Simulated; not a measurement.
Er3+, configuration [Xe] 4f11.

Method: Dirac Kohn-Sham, exchange-only B88, spin-unpolarised, spherical densities, finite nucleus; open shells fill j = l - 1/2 first; Fermi nuclear charge, rms radius 5.2516 fm; computed with a radial shooting solver on a logarithmic mesh with Libxc functionals.

Energy parts (eV):
part                  energy
total             -356309.85
kinetic            393309.99
electron-nucleus  -879628.60
Hartree            137507.25
exchange            -7498.49

Orbitals (lengths in bohr, moments of r in powers of bohr; r(90%) holds 90 % of the orbital's charge):
orbital	occ.	eigenvalue (eV)	r(90%)
1s1/2	2	-57331.61	0.0369
2s1/2	2	-9652.821	0.134
2p1/2	2	-9197.151	0.118
2p3/2	4	-8280.027	0.128
3s1/2	2	-2187.646	0.331
3p1/2	2	-1987.379	0.323
3p3/2	4	-1794.799	0.342
3d3/2	4	-1451.668	0.314
3d5/2	6	-1409.580	0.319
4s1/2	2	-456.9945	0.730
4p1/2	2	-376.9014	0.752
4p3/2	4	-333.4211	0.797
4d3/2	4	-201.4359	0.866
4d5/2	6	-193.5142	0.882
5s1/2	2	-80.4935	1.77
5p1/2	2	-58.2192	2.00
5p3/2	4	-52.3660	2.15
4f5/2	6	-34.5628	1.31
4f7/2	5	-33.4079	1.33
5d3/2	0	-24.2665	3.18
5d5/2	0	-23.7587	3.24
6s1/2	0	-23.0182	4.27
6p1/2	0	-17.9692	4.98

The highest occupied level is 4f7/2 at -33.408 eV. The density falls to 0.001 e/bohr^3 at r = 3.15 bohr.

Timing: the run behind this needed 0.25 s (wall time) on one thread of Intel Xeon Platinum 8259CL. The host was shared with other jobs, which can slow a run.
